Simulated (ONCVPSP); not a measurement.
**Building the ONCV potential for tellurium (BLYP, scalar-relativistic).**

ONCVPSP 4.0.1 was run on this input:

```
# ATOM AND REFERENCE CONFIGURATION
# atsym  z   nc   nv     iexc    psfile
  Te 52.00    8    3  -106131      upf
#
#   n    l    f
    1    0    2.00
    2    0    2.00
    2    1    6.00
    3    0    2.00
    3    1    6.00
    3    2   10.00
    4    0    2.00
    4    1    6.00
    4    2   10.00
    5    0    2.00
    5    1    4.00
#
# PSEUDOPOTENTIAL AND OPTIMIZATION
# lmax
    2
#
#   l,   rc,      ep,       ncon, nbas, qcut
    0    1.90    0.00    5    9    4.30
    1    1.70    0.00    4    7    5.10
    2    0.85    0.00    4    9   11.20
#
# LOCAL POTENTIAL
# lloc, lpopt,  rc(5),   dvloc0
    4    2    0.60   -1.00
#
# VANDERBILT-KLEINMAN-BYLANDER PROJECTORs
# l, nproj, debl
    0    3    1.20
    1    2    2.70
    2    2    1.60
#
# MODEL CORE CHARGE
# icmod, fcfact, rcfact
    3    6.00    1.05
#
# LOG DERIVATIVE ANALYSIS
# epsh1, epsh2, depsh
   -3.00    5.00    0.02
#
# OUTPUT GRID
# rlmax, drl
    6.00    0.01
#
# TEST CONFIGURATIONS
# ncnf
    4
# nvcnf
#   n    l    f
    3
    4    2   10.00
    5    0    2.00
    5    1    3.00
#
    3
    4    2   10.00
    5    0    2.00
    5    1    2.00
#
    3
    4    2   10.00
    5    0    2.00
    5    1    1.00
#
    3
    4    2   10.00
    5    0    2.00
    5    1    0.00
#
```

Command:

```bash
oncvpsp.x < Te.dat > Te.out
```

The program printed (shortened: citation, most of the input echo, consistency checks and plot data are left out):

```
ONCVPSP  (Optimized Norm-Conservinng Vanderbilt PSeudopotential)
scalar-relativistic version 4.0.1

#   n    l    f        energy (Ha)
    1    0    2.00    -1.1625250E+03
    2    0    2.00    -1.7826876E+02
    2    1    6.00    -1.6004041E+02
    3    0    2.00    -3.5461131E+01
    3    1    6.00    -2.9537335E+01
    3    2   10.00    -2.0577655E+01
    4    0    2.00    -6.0299061E+00
    4    1    6.00    -4.1937674E+00
    4    2   10.00    -1.5222750E+00
    5    0    2.00    -5.5101065E-01
    5    1    4.00    -2.1297471E-01

Reference configufation results
  iterations    22
  all-electron total energy (Ha)   -6.79513684D+03

Begin loop to  construct optimized pseudo wave functions
and semi-local pseudopoentials for all angular momenta

   Wellstate for l =  0  n =  6
     eigenvalue =   0.6490
     asymptotic potential =   1.1490
     half-point radius =  3.7160

   Wellstate for l =  0  n =  7
     eigenvalue =   1.8490
     asymptotic potential =   2.3490
     half-point radius =  4.0621

Calculating optimized projector #   1

 for l=   0

    Fraction of norm inside rc  0.445988
    Optimizing pswf for qcut=   4.31 a_B^-1,  ecut=   9.27 Ha
    Residual kinetic energy error=  2.08D-04 Ha
 ERROR pspot:  first pseudo wave function has node,          program will stop
 ERROR pspot: try changing psp parameters for this l
```

The run stopped because the optimised pseudo-wave of the first projector has a node, so the radial equation cannot be inverted for a potential.

The run took about 0.32 s on one core of a shared server CPU.
